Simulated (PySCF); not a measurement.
The PySCF input:
```python
from pyscf import gto, scf, dft, solvent

mol = gto.M(
    atom='''
N     1.852971   -0.318411    0.350673
Ge    0.135313    0.123405    0.100092
F    -0.480638    0.421631    1.682458
F    -0.045248    1.729228   -0.572459
Cl   -1.020582   -1.220202   -0.944882
H     2.365931   -0.691462   -0.434061
H     2.416101    0.357089    0.849412
''',
    basis='6-31g',
    charge=0,
    spin=0,
    verbose=4,
)

mf = dft.RKS(mol)
mf.xc = 'pbe'
mf = mf.PCM()
mf.with_solvent.method = 'C-PCM'
mf.with_solvent.eps = 35.688
mf.kernel()
```

Predict the Mulliken (on the basis functions themselves) charges in atom order from PBE/6-31G, C-PCM(acetonitrile) in PySCF.

N1 -0.87, Ge2 1.02, F3 -0.39, F4 -0.38, Cl5 -0.15, H6 0.38, H7 0.39

What HOMO energy does PBE/6-31G, C-PCM(acetonitrile) give?

-6.68 eV

Predict the HOMO-LUMO gap from PBE/6-31G, C-PCM(acetonitrile).

4.49 eV

What is the computed nuclear repulsion energy (PBE/6-31G, C-PCM(acetonitrile))?

524.0492 Eh

Give the total energy at the level PBE/6-31G, C-PCM(acetonitrile).

-2791.7785 Eh
